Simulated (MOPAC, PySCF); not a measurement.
C$_{3}$H$_{5}$F, SMILES `FC1CC1`, neutral singlet in the gas phase. 

Cartesian coordinates (Å):
```xyz
9

F      1.6594    -0.4900     0.8539
C      0.7166    -0.3956    -0.1494
C     -0.7149    -0.4733     0.2476
C     -0.1050     0.8434    -0.2035
H      1.0700    -0.8696    -1.0570
H     -1.4062    -0.9892    -0.4067
H     -0.9168    -0.5747     1.3059
H      0.0801     1.5798     0.5676
H     -0.3705     1.2457    -1.1729
```
Charge 0, multiplicity 1.

All levels are single points at this geometry (TPSSh-D3(BJ)/def2-TZVP); Pople sets use spherical d functions. Orbital energies aren't observables, and empty levels follow the basis.

HF/3-21G in PySCF gives HOMO (eV) = -11.63.

**Question.** Estimate the HOMO (eV) from each of these levels: PBE-D3(BJ)/def2-TZVP in PySCF; TPSSh-D3(BJ)/def2-TZVP in PySCF; B3LYP/6-311+G** in PySCF; PBE/6-31G* in PySCF; HF/6-31G* in PySCF; AM1 in MOPAC; PM3 in MOPAC; PM6 in MOPAC.

**Answer.** 
```
level                            HOMO (eV)
-------------------------------  ---------
PBE-D3(BJ)/def2-TZVP in PySCF        -6.74
TPSSh-D3(BJ)/def2-TZVP in PySCF      -7.39
B3LYP/6-311+G** in PySCF             -8.08
PBE/6-31G* in PySCF                  -6.26
HF/6-31G* in PySCF                  -11.56
AM1 in MOPAC                        -11.22
PM3 in MOPAC                        -11.87
PM6 in MOPAC                        -11.70
```
